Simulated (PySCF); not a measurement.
Al(H)2(Cl)(OMe2) (C2H8AlClO), SMILES COC.[AlH2][Cl] (of its parts, which are bonded in the computed structure), neutral, multiplicity 1.

Coordinates come from a ωB97X-D3(BJ)/def2-SVP optimisation. The structure was generated by enumeration; whether it is a known compound was not checked.

Computed with ωB97X-D3(BJ)/def2-SVP (PySCF).

Frequencies are harmonic and unscaled.

| mode | ν (cm⁻¹) | IR (km/mol) | moving atoms (share of kinetic energy) |
|---|---|---|---|
| 1 | 41 | 0.9 | C 37 %, H 27 %, Al 18 %, Cl 15 % |
| 2 | 92 | 1.0 | H 47 %, O 25 %, Al 12 %, C 9 % |
| 3 | 155 | 4.9 | Cl 37 %, C 23 %, H 18 %, O 12 %, Al 10 % |
| 4 | 185 | 0.0 | H 97 % |
| 5 | 228 | 1.8 | C 40 %, H 31 %, O 19 %, Cl 8 % |
| 6 | 243 | 2.7 | H 67 %, O 16 %, C 11 % |
| 7 | 327 | 15.4 | Al 40 %, C 30 %, H 19 %, O 11 % |
| 8 | 485 | 35.5 | O 31 %, H 29 %, C 26 %, Al 13 % |
| 9 | 503 | 45.2 | Al 50 %, Cl 41 % |
| 10 | 535 | 89.6 | H 77 %, Al 16 % |
| 11 | 540 | 10.7 | H 94 % |
| 12 | 737 | 467.6 | H 91 % |
| 13 | 799 | 287.2 | H 93 % |
| 14 | 958 | 64.4 | C 51 %, O 26 %, H 23 % |
| 15 | 1124 | 62.7 | H 51 %, C 32 %, O 17 % |
| 16 | 1167 | 1.6 | H 81 %, C 18 % |
| 17 | 1207 | 14.8 | H 69 %, C 18 %, O 12 % |
| 18 | 1212 | 98.6 | H 36 %, O 35 %, C 28 % |
| 19 | 1291 | 6.4 | H 58 %, C 24 %, O 18 % |
| 20 | 1453 | 2.6 | H 89 % |
| 21 | 1473 | 17.8 | H 96 % |
| 22 | 1474 | 5.9 | H 95 % |
| 23 | 1479 | 1.3 | H 92 % |
| 24 | 1488 | 21.8 | H 96 % |
| 25 | 1500 | 8.1 | H 91 % |
| 26 | 1925 | 272.7 | H 96 % |
| 27 | 1945 | 173.7 | H 98 % |
| 28 | 3065 | 15.1 | H 97 % |
| 29 | 3070 | 33.2 | H 97 % |
| 30 | 3168 | 23.6 | H 90 %, C 10 % |
| 31 | 3173 | 3.3 | H 90 %, C 10 % |
| 32 | 3214 | 0.6 | H 90 %, C 10 % |
| 33 | 3224 | 0.7 | H 90 %, C 10 % |
